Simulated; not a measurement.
Reaction (formal exchange of groups at the Al–Al bond): `C[CH]([SiH3])[AlH][AlH2]` + `C#CN` → `C[CH]([SiH3])[AlH][NH2]` + `C#[C][AlH2]`

Calculated with an electronic-structure code (gas phase, PBE0-D4/def2-TZVP geometries, no zero-point term in ΔE). CCSD(T)/CBS is the MP2 limit (def2-TZVPP, def2-QZVPP) plus CCSD(T) − MP2 in def2-TZVPP, frozen cores. This one scheme is used for every species. Functionals use def2-TZVPP. B3LYP here is the variant with VWN-RPA as its local correlation; programs differ in this. One conformer a species, not always the lowest.

(1) Is it downhill or uphill in electronic energy at CCSD(T)/CBS, and by how much? (An estimate is asked.)

(2) What do these levels give: r2SCAN-D4, B3LYP-D4, ωB97X-V, ωB97M-V, PBE, r2SCAN, PBE0, B3LYP, MP2/def2-TZVPP, CCSD/def2-TZVPP, HF/CBS(def2), MP2/CBS(def2)? (Estimate.)

Largest T1 diagnostic among the species: 0.013.

Results:

(1) The calculation gave: Downhill: ΔE = -54.1 kcal/mol.

(2) Computed: r2SCAN-D4 -51.3, B3LYP-D4 -51.0, ωB97X-V -50.3, ωB97M-V -54.0, PBE -44.2, r2SCAN -51.3, PBE0 -45.3, B3LYP -50.8, MP2/def2-TZVPP -56.8, CCSD/def2-TZVPP -53.2, HF/CBS(def2) -53.7, MP2/CBS(def2) -57.5 kcal/mol.

From PBE to PBE0 (25 % exact exchange), in def2-TZVPP and without D4, ΔE moves by −1.1 kcal/mol.

Wall times of runs on species here (6 to 15 atoms): PBE0-D4/def2-TZVPP single point (4 runs), 0.6 to 4.4 s each; CCSD(T)/def2-TZVPP single point (4 runs), 3.3 s to 16 min each. They ran on 2 to 4 threads of Arm Neoverse V2 (where recorded). Some hosts were shared, and the program was a development build.
